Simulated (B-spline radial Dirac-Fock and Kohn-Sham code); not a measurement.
**Subshell cross sections of Cf⁴⁺, photon energy 7330 eV**

System: the Cf⁴⁺ ion in the configuration 1s2 2s2 2p6 3s2 3p6 3d10 4s2 4p6 4d10 4f14 5s2 5p6 5d10 5f8 6s2 6p6.

Calculated with a radial B-spline solver, using a relativistic central-field model (Hartree-Slater potential of the initial state, Latter tail, multipole expansion of the photon field, Dirac-Fock thresholds). The asymmetry parameter β is from the dipole term alone. Kinetic energies are from the vacuum level. Open shells are spread statistically over j, without multiplet splitting.

```
subshell  electrons  binding (eV)  kinetic (eV)  σ (kb)     β
      3s          2        6824.8         505.2    8.48  1.61
   3p1/2          2        6410.7         919.3    12.7  1.17
   3p3/2          4        5182.5        2147.5    32.3  1.37
   3d3/2          4        4542.3        2787.7    38.3  1.15
   3d5/2          6        4305.6        3024.4       ?     ?
      4s          2        1877.2        5452.8    3.11  1.72
   4p1/2          2        1686.2        5643.8    4.13  1.68
   4p3/2          4        1353.0        5977.0    8.78  1.69
   4d3/2          4        1052.1        6277.9    7.68  1.42
   4d5/2          6         992.3        6337.7    9.96  1.34
   4f5/2          6         594.3        6735.7    2.42  0.98
   4f7/2          8         578.4        6751.6    2.92  0.94
      5s          2         477.3        6852.7   0.896  1.74
   5p1/2          2         397.8        6932.2    1.10  1.72
   5p3/2          4         314.3        7015.7    2.23  1.74
   5d3/2          4         195.1        7134.9    1.61  1.46
   5d5/2          6         182.5        7147.5    2.06  1.34
   5f5/2       3.43         55.39        7274.6   0.184  0.97
   5f7/2       4.57         53.57        7276.4   0.218  0.93
      6s          2         109.8        7220.2   0.197  1.74
   6p1/2          2         82.91        7247.1   0.212  1.72
   6p3/2          4         67.32        7262.7   0.392  1.75
```

Question: What are σ and β for 3d5/2?

Answer: σ = 49.8 kb, the largest of all subshells and 26 % of the total, and β = 1.21.

Run: 11 s of CPU time on 1 thread of Neoverse-N1 (shared host), peak memory 0.53 GiB.
